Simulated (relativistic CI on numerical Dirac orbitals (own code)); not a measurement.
Energy levels of Rg¹⁰⁹⁺

Computed by Dirac-Coulomb-Breit CI, orbitals from a KLI potential per configuration, model QED (radiative potential, 1s self-energy scaled to tabulated hydrogen-like ionisation energies up to Z = 110 and extrapolated), unscaled Slater integrals (own radial code, finite nucleus).

CI space: 1s2, 1s 2s, 1s 2p, 1s 3s, 1s 3p, 1s 3d, 1s 4s, 1s 4p, 1s 4d, 1s 4f, 1s 5s, 1s 5p, 1s 5d, 1s 5f, 1s 5g, 1s 6s, 1s 6p, 1s 6d, 2s2. Levels of other configurations are missing.

```tsv
No.	Configuration	Term	J	E (10³ cm⁻¹)	%	jj configuration (%)
1	1s2	1S	0	0	100	closed (100)
2	1s 2s	3S	1	1220804	100	1s 2s (100)
3	1s 2p	3P°	1	1221062	67	1s 2p1/2 (100)
4	1s 2p	3P°	0	1223283	100	1s 2p1/2 (100)
5	1s 2s	1S	0	1224560	100	1s 2s (100)
6	1s 2p	3P°	2	1314636	100	1s 2p3/2 (100)
7	1s 2p	1P°	1	1315251	67	1s 2p3/2 (100)
8	1s 3p	3P°	1	1477104	67	1s 3p1/2 (100)
9	1s 3s	3S	1	1477127	100	1s 3s (100)
10	1s 3p	3P°	0	1477646	100	1s 3p1/2 (100)
11	1s 3s	1S	0	1478103	100	1s 3s (100)
12	1s 3p	3P°	2	1505004	100	1s 3p3/2 (100)
13	1s 3d	3D	2	1505023	60	1s 3d3/2 (100)
14	1s 3d	3D	1	1505139	100	1s 3d3/2 (100)
15	1s 3p	1P°	1	1505208	67	1s 3p3/2 (100)
16	1s 3d	3D	3	1510997	100	1s 3d5/2 (100)
17	1s 3d	1D	2	1511062	60	1s 3d5/2 (100)
18	1s 4p	3P°	1	1562189	67	1s 4p1/2 (100)
19	1s 4s	3S	1	1562208	100	1s 4s (100)
20	1s 4p	3P°	0	1562396	100	1s 4p1/2 (100)
21	1s 4s	1S	0	1562591	100	1s 4s (100)
22	1s 4p	3P°	2	1573698	100	1s 4p3/2 (100)
23	1s 4d	3D	2	1573710	60	1s 4d3/2 (100)
24	1s 4d	3D	1	1573759	100	1s 4d3/2 (100)
25	1s 4p	1P°	1	1573787	67	1s 4p3/2 (100)
26	1s 4f	3F°	3	1576261	57	1s 4f5/2 (100)
27	1s 4d	3D	3	1576265	100	1s 4d5/2 (100)
28	1s 4f	3F°	2	1576280	100	1s 4f5/2 (100)
29	1s 4d	1D	2	1576293	60	1s 4d5/2 (100)
30	1s 4f	3F°	4	1577441	100	1s 4f7/2 (100)
31	1s 4f	1F°	3	1577454	57	1s 4f7/2 (100)
32	1s 5p	3P°	1	1599779	67	1s 5p1/2 (100)
33	1s 5s	3S	1	1599791	100	1s 5s (100)
34	1s 5p	3P°	0	1599880	100	1s 5p1/2 (100)
35	1s 5s	1S	0	1599978	100	1s 5s (100)
36	1s 5p	3P°	2	1605549	100	1s 5p3/2 (100)
37	1s 5d	3D	2	1605555	60	1s 5d3/2 (100)
38	1s 5d	3D	1	1605581	100	1s 5d3/2 (100)
39	1s 5p	1P°	1	1605594	67	1s 5p3/2 (100)
40	1s 5f	3F°	3	1606864	57	1s 5f5/2 (100)
41	1s 5d	3D	3	1606865	100	1s 5d5/2 (100)
42	1s 5f	3F°	2	1606874	100	1s 5f5/2 (100)
43	1s 5d	1D	2	1606880	60	1s 5d5/2 (100)
44	1s 5g	3G	4	1607472	55	1s 5g7/2 (100)
45	1s 5f	3F°	4	1607472	100	1s 5f7/2 (100)
```

Energies count from the lowest computed level; ° marks odd parity. Filled j subshells are mostly left out of the jj labels.

The mean weight of the leading LS term, summed over parents, in these 45 levels is 85 %, and that of the leading jj configuration (from the same eigenvectors) 100 %, so jj coupling describes them better and the LS labels are nominal.

At this charge energies of transitions that change n are usually good to better than 1 %, and those within a shell (Δn = 0) to a few per cent.

LS names give the leading component of a level, which can be under half, so a name can repeat, a term be missing and a line seem to break the LS rules.

Cost: a run of the calculation behind this took 2.7 s (wall time) on one thread (processor not recorded).
